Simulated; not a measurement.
Isolated molecules relaxed with PBE0-D4/def2-TZVP; ΔE leaves out vibrations. CBS: MP2 limit from def2 TZ/QZ plus the TZ coupled-cluster correction, frozen cores. This one scheme is used for every species. DFT in def2-TZVPP. One conformer a species, not always the lowest.

`[BH2][AlH][CH3]` + `N=CF` → `BN=CF` + `[CH3][AlH2]`  (cleavage of the B–Al bond)

`[BH2][AlH][CH3]`:

Cartesian coordinates in Å:
```
B 1.208 0.909 1.353
Al -0.540 0.360 0.288
C -0.536 -0.908 -1.206
H 1.596 0.318 2.324
H 1.899 1.842 1.045
H -1.942 0.993 0.723
H 0.461 -1.220 -1.524
H -1.094 -1.810 -0.928
H -1.053 -0.484 -2.073
```

`N=CF`:

```xyz
5

N     0.618   -0.405    0.606
C    -0.181   -0.023   -0.265
F    -0.530   -0.841   -1.252
H     0.782    0.331    1.287
H    -0.688    0.938   -0.375
```

`BN=CF`:

```xyz
7

B     0.095   -1.327    0.109
N    -0.025    0.023   -0.051
C    -0.120    1.236   -0.167
F     0.311    2.085    0.774
H    -0.800   -1.926    0.629
H     1.085   -1.868   -0.285
H    -0.546    1.777   -1.010
```

`[CH3][AlH2]`:

Z-matrix (Å, degrees):
```
C
Al 1 1.950
H 1 1.093 2 112.5
H 1 1.093 2 112.6 3 123.1
H 1 1.097 2 109.5 3 -118.4
H 2 1.590 1 120.6 3 29.8
H 2 1.590 1 120.6 3 -151.5
```

```
             level  ΔE (kJ/mol)  difference from CCSD(T)/CBS
         revPBE-D4       -149.8                         -9.6
            B97M-V       -160.4                        -20.2
        r2SCAN0-D4       -150.4                        -10.2
            r2SCAN       -154.0                        -13.8
           r2SCANh       -152.5                        -12.3
             BHLYP       -151.2                        -11.0
         CAM-B3LYP       -157.2                        -17.0
           LC-ωPBE       -145.0                         -4.8
      MP2/def2-SVP       -165.7                        -25.5
CCSD(T)/def2-TZVPP       -139.8                          0.4
       CCSD(T)/CBS       -140.2                            0
```

Largest T1 diagnostic among the species: 0.015.

At CCSD(T), def2-SVP lies −16.6 kJ/mol from the extrapolated value and def2-TZVPP +0.4 kJ/mol. From PBE to PBE0 (25 % exact exchange), in def2-TZVPP and without D4, ΔE moves by +5.3 kJ/mol. Leaving LDA and LC-ωPBE aside and taking each functional with its dispersion term where it has one, the values, not all of them listed here, spread over 17.4 kJ/mol, from B97M-V to ωB97X-V. LDA lies −17.8 kJ/mol from PBE without D4.

CCSD(T)/CBS has its own doubt, a few kJ/mol and more with outer-core shells, so smaller differences from it don't rank the levels.

Wall-clock times of runs on species here (5 to 9 atoms): CCSD(T)/def2-SVP single point (4 runs), 0.4 to 1.8 s each; PBE-D4/def2-TZVPP single point (4 runs), 0.8 to 2.3 s each; LC-wPBE/def2-TZVPP single point (3 runs), 0.8 to 2.4 s each; wB97X-V/def2-TZVPP single point (4 runs), 2.4 to 8 s each; PBE0-D4/def2-TZVP relaxation (4 runs), 4.3 to 20 s each; PBE0-D4/def2-TZVP vibrational analysis (4 runs), 18 to 76 s each. They ran on 2 threads of Arm Neoverse V1 or Arm Neoverse V2 (where recorded). Some hosts were shared, and the program was a development build.
